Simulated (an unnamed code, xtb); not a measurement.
**CClOSi−: which of two structures lies lower**

Structure a: a triplet given by its coordinates. Structure b: a singlet given by its coordinates. Both are isolated ions in the gas phase, relaxed with B3LYP-D3(BJ)/def2-SVPD.

a (Å):

```yaml
atoms:
  - { symbol: C, position_ang: [-1.2416, -1.1638, -0.3642] }
  - { symbol: Cl, position_ang: [-1.4227, -3.6733, 1.5325] }
  - { symbol: O, position_ang: [-1.1526, -0.2007, -1.0907] }
  - { symbol: Si, position_ang: [-2.6816, -2.2132, 0.3212] }
```

Close contacts (Å): C1–O3 1.21, C1–Si4 1.91, Cl2–Si4 2.28.

b (Å):

```xyz
4

C     0.1266   -0.0632    0.8989
Cl    0.0893    0.2583   -2.0794
O     0.8717   -0.4727    1.7279
Si   -1.1531    0.6045   -0.1742
```

Close contacts (Å): C1–O3 1.19, C1–Si4 1.80, Cl2–Si4 2.30.

Task: Which of the two would you expect CCSD(T)/def2-SVPD + ΔMP2/def2-TZVPPD electronic energies to favour?

Result: Structure b; the calculation gives E(b) − E(a) = −19.7 kcal/mol.

Level by level:

```
                               level                geometry  E(b) − E(a) (kcal/mol)  departure from the last row (kcal/mol)  job, with rough time for the two
              B3LYP-D3(BJ)/def2-SVPD  B3LYP-D3(BJ)/def2-SVPD                     −14.2                                    +5.5             optimisation, 2.5 min
                        HF/def2-SVPD  B3LYP-D3(BJ)/def2-SVPD                      +0.8                                   +20.4           part of the CCSD(T) run
                       MP2/def2-SVPD  B3LYP-D3(BJ)/def2-SVPD                     −20.3                                    −0.7           part of the CCSD(T) run
                   CCSD(T)/def2-SVPD  B3LYP-D3(BJ)/def2-SVPD                     −17.4                                    +2.3                      single point
CCSD(T)/def2-SVPD + ΔMP2/def2-TZVPPD  B3LYP-D3(BJ)/def2-SVPD                     −19.7                                                     single point, 1.9 min
```

HF/def2-SVPD puts the two in the other order. The largest departure from CCSD(T)/def2-SVPD + ΔMP2/def2-TZVPPD is that of HF/def2-SVPD, 20.4 kcal/mol. Levels run at GFN2-xTB geometries aren't shown. The last row adds to CCSD(T) the change of the MP2 difference between the two basis sets, here −2.3 kcal/mol.

With harmonic frequencies from B3LYP-D3(BJ)/def2-SVPD (ideal gas, rigid rotor, one conformer each, 298.15 K, 1 atm): on the last row, ΔE + ΔZPE = −18.8, ΔH = −19.1, ΔG = −18.1 kcal/mol.

Open shells are spin-unrestricted. The correlated steps freeze 12 core orbitals. ΔG holds the spin degeneracy. Codes used: unnamed code; the last row on 1 thread of Intel(R) Xeon(R) Processor @ 2.50GHz (Skylake/Cascade Lake) on a shared host.

Time and hardware: 14 timed runs behind this (inputs of 4 atoms), on one thread of Intel Xeon at 2.5 GHz (Skylake/Cascade Lake). The machines were shared, so the times are rough. The unnamed code was a development build.
